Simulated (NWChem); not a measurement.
Molecule: GaH$_{4}$SCl; SMILES of its parts S.[Cl][GaH2]

```xyz
7

Ga     0.8499     0.2657     0.0328
H      1.3351     0.1507    -1.4491
H      1.6942     0.1080     1.3393
Cl    -0.9779     1.4595     0.2867
S     -0.4150    -2.0429     0.1601
H     -1.1322    -1.6754     1.2455
H     -1.3876    -1.6407    -0.6883
```
Atoms are numbered in this order, from 1.

All runs use the structure optimised with PBE0/def2-SVP.

Q: Give the principal values of the shielding tensors (ppm) of Ga1, Cl4, S5 from B3LYP/6-31G* (spherical d), GIAO (NWChem), with their diamagnetic and paramagnetic parts as GIAO splits them.

A: 
| atom | σ11 | σ22 | σ33 | isotropic | diamagnetic | paramagnetic |
|---|---|---|---|---|---|---|
| Ga1 | 1514.0 | 1670.9 | 1738.6 | 1641.2 | 2642.3 | -1001.1 |
| Cl4 | 773.0 | 960.0 | 1058.3 | 930.4 | 1147.9 | -217.5 |
| S5 | 505.3 | 639.6 | 693.3 | 612.8 | 1055.2 | -442.5 |
